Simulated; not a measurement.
Reactions of CH$_{6}$BFOSi, SMILES `OB([SiH3])CF`.

Program: an electronic-structure code. Geometries: PBE0-D4/def2-TZVP. ΔE: electronic, gas phase. CBS: MP2 limit from def2 TZ/QZ plus the TZ coupled-cluster correction, frozen cores. This one scheme is used for every species. Functionals use def2-TZVPP. For Ga, Se outer-core shells are correlated without core-valence functions, which leaves a few kJ/mol of doubt a bond. Scalar relativity is left out up to krypton. Each species was taken in one conformer, which may not be the lowest.

```
                                                                  reaction  ωB97M-V (kcal/mol)  B2PLYP (kcal/mol)
                 `OB([SiH3])CF` + `S[SiH2]Cl` → `FCS[SiH2]Cl` + `OB[SiH3]`                12.0               11.5
                         `OB([SiH3])CF` + `CC#CS` → `OBCF` + `CC#CS[SiH3]`               -18.6              -19.1
 `OB([SiH3])CF` + `O=C[SiH2][SiH2]F` → `O=CB(O)[SiH3]` + `FC[SiH2][SiH2]F`                 0.2               -0.2
    `OB([SiH3])CF` + `[CH2]1[NH][AlH]1` → `FC[N]1[CH2][AlH]1` + `OB[SiH3]`                 4.6                3.4
                 `OB([SiH3])CF` + `CN[SiH3]` → `OB([SiH3])N[SiH3]` + `CCF`               -41.0              -41.6
                               `OB([SiH3])CF` + H–F → `OB(F)[SiH3]` + `CF`               -35.4              -37.1
`OB([SiH3])CF` + `[OH][Ga]([OH])[SH]` → `[OH][Ga]([SH])[O][SiH3]` + `OBCF`               -28.4              -29.4
 `OB([SiH3])CF` + `Cl[SiH]1O[SiH2]1` → `[SiH3][SiH]1O[SiH2]1` + `OB(Cl)CF`                 0.1               -0.7
                       `OB([SiH3])CF` + `OB(O)O` → `OB(O)O[SiH3]` + `OBCF`               -25.8              -26.8
                 `OB([SiH3])CF` + `FCC=[Se]` → `OB(F)CF` + `[SiH3]CC=[Se]`               -65.3              -65.8
```

**Question.** Give the CCSD(T)/CBS values in the same order. (Best estimate.)

**Answer.** Computed: 11.4, -18.8, -0.3, 4.5, -41.9, -34.4, -28.4, -0.5, -25.7, -66.1 kcal/mol.

Largest T1 diagnostic: 0.016, for `O=CB(O)[SiH3]`.

Wall times of runs on species here (2 to 13 atoms): PBE0-D4/def2-TZVPP single point (28 runs), 0.15 to 5.5 s each; wB97M-V/def2-TZVPP single point (28 runs), 0.55 to 20 s each; PBE0-D4/def2-TZVP relaxation (28 runs), 0.76 s to 2.3 min each; PBE0-D4/def2-TZVP vibrational analysis (19 runs), 1.2 s to 3.8 min each. They ran on 2 to 4 threads of various AMD EPYC, Arm Neoverse and Intel Xeon processors (where recorded). Some hosts were shared, so the times are rough. The program was a development build.
